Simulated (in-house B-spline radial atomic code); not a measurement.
Ionisation energies along the 58-electron series, configuration [Kr] 4d10 4f12, as differences of self-consistent energies. Dirac energy differences include first-order Breit, QED and recoil terms. NIST's values go from ground level to ground level; the uncertainty of those that are theory runs from under 0.1 % in few-electron ions to several per cent in heavy many-electron ones. Computed with an all-electron radial atomic-structure program (B-spline basis): Dirac-Hartree-Fock, average of the configuration, finite nuclei.

```
  ion  configuration after  ionisation energy (eV)  IE/(q+1)² (eV)  Breit and QED recoil part (eV)  tabulated value (eV)    tabulated kind  computed minus tabulated (eV)
Pa33+       [Kr] 4d10 4f11                  1351.0          1.1687                        -0.22739                  1300  tabulated theory                           51.0
 U34+       [Kr] 4d10 4f11                  1423.8          1.1623                        -0.26171                  1370  tabulated theory                           53.8
Np35+       [Kr] 4d10 4f11                  1498.3          1.1561                        -0.29817                  1430  tabulated theory                           68.3
Pu36+       [Kr] 4d10 4f11                       ?               ?                               ?                     ?  tabulated theory                              ?
Am37+       [Kr] 4d10 4f11                  1652.6          1.1444                        -0.37803                  1570  tabulated theory                           82.6
Cm38+       [Kr] 4d10 4f11                  1732.3          1.1389                        -0.42141                  1650  tabulated theory                           82.3
Bk39+       [Kr] 4d10 4f11                       ?               ?                               ?                     ?  tabulated theory                              ?
Cf40+       [Kr] 4d10 4f11                  1896.8          1.1284                         -0.5155                  1790  tabulated theory                          106.8
```

(1) Fill in the row of Pu36+.

(2) Fill in the row of Bk39+.

Where a p, d or f electron is removed, the computed value is a mean over both j, so part of the spin-orbit splitting enters the gap to the tabulated one, beside averaging over terms, missing correlation and the tabulated value's own uncertainty.

Answers

(1) ionisation energy (eV): 1574.6; IE/(q+1)² (eV): 1.1502; Breit and QED recoil part (eV): -0.33697; tabulated value (eV): 1500; computed minus tabulated (eV): 74.6.

(2) ionisation energy (eV): 1813.7; IE/(q+1)² (eV): 1.1336; Breit and QED recoil part (eV): -0.46723; tabulated value (eV): 1720; computed minus tabulated (eV): 93.7.

Run times: 16 timed runs behind this took 0.59 to 1.6 s of wall time each (median 0.91 s), on one thread (processor not recorded).
